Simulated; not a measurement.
Geometry (Å), basis aug-cc-pV(Q+d)Z:
```xyz
2

S      0.00000     0.00000    -0.57933
F      0.00000     0.00000     1.02993
```

Output of a run of the program:

```
Functional definition: HF
integrals: 0.07 GiB planned
205 factors; integrals over basis functions are off by at most 1.4e0 eV
362 factors; integrals over basis functions are off by at most 7.1e-1 eV
mean field: 0.27 GiB planned
mean field evaluation 1: about -13521.3857 eV, gradient 4.2e1 eV
mean field evaluation 2: about -13523.4039 eV, gradient 3.3e1 eV
mean field evaluation 4: about -13524.6922 eV, gradient 1.1e0 eV
mean field evaluation 8: about -13524.6969 eV, gradient 2.0e-6 eV
mean field -13524.69687587 eV, -497.0234428193 hartree, gradient 2.0e-6 eV, S^2 0.000000; 0 other end points of the search recorded, 0 dependent functions left out
6 core orbitals not correlated
reference -13524.69687587 eV, -497.0234428193 hartree; 7, 7 occupied and 156, 156 virtual orbitals, 362 factors
second order -12.97438189 eV of doubles, -0.00000000 eV of singles
Total energy: -13537.67125776 eV, -497.5002425594 hartree
```

### Question
Write an input that produces this run.

### Answer
Several could match; the one computed here: 
Input:
```yaml
crystal:
  periodic: [false, false, false]
  atoms:
    - {symbol: S, position_ang: [-0.00000000, -0.00000000, -0.57933392]}
    - {symbol: F, position_ang: [0.00000000, 0.00000000, 1.02992697]}
basis:
  gaussian:
    orbitals: aug-cc-pV_Q+d_Z.json
    fitting: {mean_field: def2-universal-jkfit, correlation: aug-cc-pVQZ-RIFIT.json}
total_charge: -1
magnetization: {spin_polarized: false}
correlation: {method: mp2, electrons: outside_noble_gas}
```
A basis named .json is the Basis Set Exchange file of that set.

This state (charge -1, singlet) is run at the relaxed geometry of the species with charge 0 and multiplicity 2.
